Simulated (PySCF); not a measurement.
**A series of related compounds**

GIAO PBE0/pcSseg-1 with x2c-TZVPall-2c (s decontracted) on the heavy atoms, X2C, PBE0-D3(BJ)/def2-SVP geometries, gas phase, PySCF. M is the heaviest atom of each compound, L the lightest kind of atom bonded to it; the spin change is spin–orbit less spin-free X2C; one conformer each, equivalent atoms averaged; a dash stands where the basis or a missing run makes a value unusable.

Known, with spin–orbit coupling:
| compound | M | σ(M), ppm | δ(M), ppm (reference) | L | σ(L), ppm | spin change at L, ppm | size of Vzz(M), au | ρ(M) less the first compound's, bohr⁻³ |
| --- | --- | --- | --- | --- | --- | --- | --- | --- |
| Pt(PH3)2(C3H6) | Pt | 8212 | -5825 (PtCl6(2-)) | C | 142.6 | +3.4 | 6.29 | – |

**Question.** Order these by σ(Pt) at this level, least shielded first.
A. Pt(PH3)2(C2H2)
B. Pt(PH3)2(C2F4)
C. Pt(PH3)2(C2H4)

**Answer.** A (7900 ppm), C (8218 ppm), B (8259 ppm).

All values:
```tsv
compound	M	σ(M), ppm	δ(M), ppm (reference)	L	σ(L), ppm	spin change at L, ppm	size of Vzz(M), au	ρ(M) less the first compound's, bohr⁻³
Pt(PH3)2(C2F4)	Pt	8259	-5872 (PtCl6(2-))	C	71.7	+12.9	6.05	+12.1
Pt(PH3)2(C2H4)	Pt	8218	-5831 (PtCl6(2-))	C	146.6	+3.5	6.21	-0.8
Pt(PH3)2(C2H2)	Pt	7900	-5512 (PtCl6(2-))	C	70.2	+8.5	4.25	+2.3
```

Cost: 8 timed runs behind this (inputs of 13 to 18 atoms) took 2.2 to 17 min of wall time each (median 6.4 min), on one thread of Arm Neoverse V1 or Arm Neoverse V2. The hosts were shared with other jobs.
